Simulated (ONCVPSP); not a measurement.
# Scattering properties, ONCV potential for calcium

- Element: calcium (Ca)
- Generator: ONCVPSP 4.0.1
- Type: optimised norm-conserving Vanderbilt (ONCV)
- Functional: PBE
- Relativity: scalar-relativistic
- Frozen core: [Ne]
- Valence charge: 10
- Reference configuration: 3s2 3p6 (charge +2)
- Partial waves: 3s: rc 1.40 bohr, ncon 4, nbas 8, qcut 6.6 1/bohr, 2 projectors, debl 0.6 Ha; 3p: rc 2.00 bohr, ncon 4, nbas 7, qcut 8.8 1/bohr, 2 projectors, debl 1.3 Ha; d scattering state at 0.1 Ha: rc 2.00 bohr, ncon 4, nbas 8, qcut 4.4 1/bohr, 2 projectors, debl 1.6 Ha
- Local potential: polynomial inside 1.20 bohr (lpopt 5, dvloc0 4 Ha)
- Core correction: Teter function, fcfact 5.25, rcfact 1.7

In the s channel the program set the typed energies aside and used -2.287, 0.250 Ha. In the p channel the program set the typed energies aside and used -1.582, 0.250 Ha. In the d channel the program set the typed energies aside and used -0.586, 1.014 Ha.

The phase is arctan(r·R′/R) of the radial function R(r), unwrapped; energies in Ha, scanned from -4 to 5 Ha. A pole is an energy at which the radial function vanishes at the test radius. The pseudo phase is shifted by a multiple of π to meet the all-electron one at the reference energy, and phase errors are pseudo minus all-electron; the curves can meet again beyond the range given. Levels narrower than the energy grid can be missing from the lists of poles.

Question: For each channel, where are the poles, and over which energies does the pseudopotential scatter like the atom?

Answer:

```csv
channel,radius (bohr),reference energy (Ha),"poles, all-electron","poles, pseudo",unbroken range about the reference energy with phases within 0.05 rad,phase error 1 Ha above the reference energy (rad)
s,1.42,-2.29,-0.65,-0.65,the whole range,+0.000
p,2.03,-1.58,"-1.27, 3.76","-1.27, 3.74",the whole range,-0.000
d,2.03,-0.59,"-0.07, 4.05","-0.07, 4.12",the whole range,-0.000
```

Phases in the d channel:

```json
{"E (Ha)": "-3.98", "all-electron": "1.338", "pseudo": "1.337"}
{"E (Ha)": "-3.74", "all-electron": "1.327", "pseudo": "1.326"}
{"E (Ha)": "-3.50", "all-electron": "1.314", "pseudo": "1.313"}
{"E (Ha)": "-3.26", "all-electron": "1.299", "pseudo": "1.298"}
{"E (Ha)": "-3.02", "all-electron": "1.282", "pseudo": "1.281"}
{"E (Ha)": "-2.78", "all-electron": "1.261", "pseudo": "1.260"}
{"E (Ha)": "-2.54", "all-electron": "1.234", "pseudo": "1.234"}
{"E (Ha)": "-2.30", "all-electron": "1.201", "pseudo": "1.200"}
{"E (Ha)": "-2.06", "all-electron": "1.157", "pseudo": "1.155"}
{"E (Ha)": "-1.82", "all-electron": "1.093", "pseudo": "1.092"}
{"E (Ha)": "-1.58", "all-electron": "0.995", "pseudo": "0.994"}
{"E (Ha)": "-1.34", "all-electron": "0.822", "pseudo": "0.821"}
{"E (Ha)": "-1.10", "all-electron": "0.458", "pseudo": "0.456"}
{"E (Ha)": "-0.86", "all-electron": "-0.301", "pseudo": "-0.302"}
{"E (Ha)": "-0.62", "all-electron": "-1.014", "pseudo": "-1.014"}
{"E (Ha)": "-0.38", "all-electron": "-1.352", "pseudo": "-1.352"}
{"E (Ha)": "-0.14", "all-electron": "-1.531", "pseudo": "-1.531"}
{"E (Ha)": "0.10", "all-electron": "-1.654", "pseudo": "-1.654"}
{"E (Ha)": "0.34", "all-electron": "-1.764", "pseudo": "-1.764"}
{"E (Ha)": "0.58", "all-electron": "-1.887", "pseudo": "-1.887"}
{"E (Ha)": "0.82", "all-electron": "-2.062", "pseudo": "-2.062"}
{"E (Ha)": "1.06", "all-electron": "-2.369", "pseudo": "-2.369"}
{"E (Ha)": "1.30", "all-electron": "-2.958", "pseudo": "-2.959"}
{"E (Ha)": "1.54", "all-electron": "-3.668", "pseudo": "-3.669"}
{"E (Ha)": "1.78", "all-electron": "-4.085", "pseudo": "-4.086"}
{"E (Ha)": "2.02", "all-electron": "-4.295", "pseudo": "-4.296"}
{"E (Ha)": "2.26", "all-electron": "-4.415", "pseudo": "-4.416"}
{"E (Ha)": "2.50", "all-electron": "-4.493", "pseudo": "-4.493"}
{"E (Ha)": "2.74", "all-electron": "-4.548", "pseudo": "-4.548"}
{"E (Ha)": "2.98", "all-electron": "-4.590", "pseudo": "-4.590"}
{"E (Ha)": "3.22", "all-electron": "-4.624", "pseudo": "-4.623"}
{"E (Ha)": "3.46", "all-electron": "-4.653", "pseudo": "-4.651"}
{"E (Ha)": "3.70", "all-electron": "-4.678", "pseudo": "-4.675"}
{"E (Ha)": "3.94", "all-electron": "-4.702", "pseudo": "-4.697"}
{"E (Ha)": "4.18", "all-electron": "-4.724", "pseudo": "-4.717"}
{"E (Ha)": "4.42", "all-electron": "-4.746", "pseudo": "-4.737"}
{"E (Ha)": "4.66", "all-electron": "-4.768", "pseudo": "-4.756"}
{"E (Ha)": "4.90", "all-electron": "-4.793", "pseudo": "-4.775"}
```

Cost: the ONCVPSP run behind this took 6.1 s (wall time) on one thread (processor not recorded).
